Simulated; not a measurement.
C3H4Si, SMILES `C1=C[SiH]=C1` (charge 0, multiplicity 3).

Z-matrix (Å, degrees):
```
C
H 1 1.0894
C 1 1.4028 2 126.14
H 3 1.0785 1 127.58 2 1.73
C 1 1.4028 2 126.14 3 -178.72
H 5 1.0785 1 127.58 2 -1.73
Si 5 1.8767 6 143.39 1 178.00
H 7 1.4964 5 118.33 6 67.09
```
Charge 0, spin multiplicity 3.

Frozen-core energies in 6-31g from the program at a geometry from B3LYP-D3(BJ)/def2-TZVP; the HF reference has <S^2> = 2.18 and the T1 diagnostic is 0.033.

| level | energy (Ha) |
|---|---|
| HF | -404.64902 |
| MP2 | -404.91774 |
| CCSD | -404.96666 |
| CCSD(T) | -404.97739 |

### Question
Estimate the energies of CCSDT and CCSDT(Q), and give each level's difference from CCSDT(Q).

### Answer

```json
[
 {"level": "MP2", "energy (Ha)": "-404.91774", "difference from CCSDT(Q) (mHa)": "62.03"},
 {"level": "CCSD", "energy (Ha)": "-404.96666", "difference from CCSDT(Q) (mHa)": "13.12"},
 {"level": "CCSD(T)", "energy (Ha)": "-404.97739", "difference from CCSDT(Q) (mHa)": "2.38"},
 {"level": "CCSDT", "energy (Ha)": "-404.97882", "difference from CCSDT(Q) (mHa)": "0.96"},
 {"level": "CCSDT(Q)", "energy (Ha)": "-404.97977", "difference from CCSDT(Q) (mHa)": "0.00"}
]
```
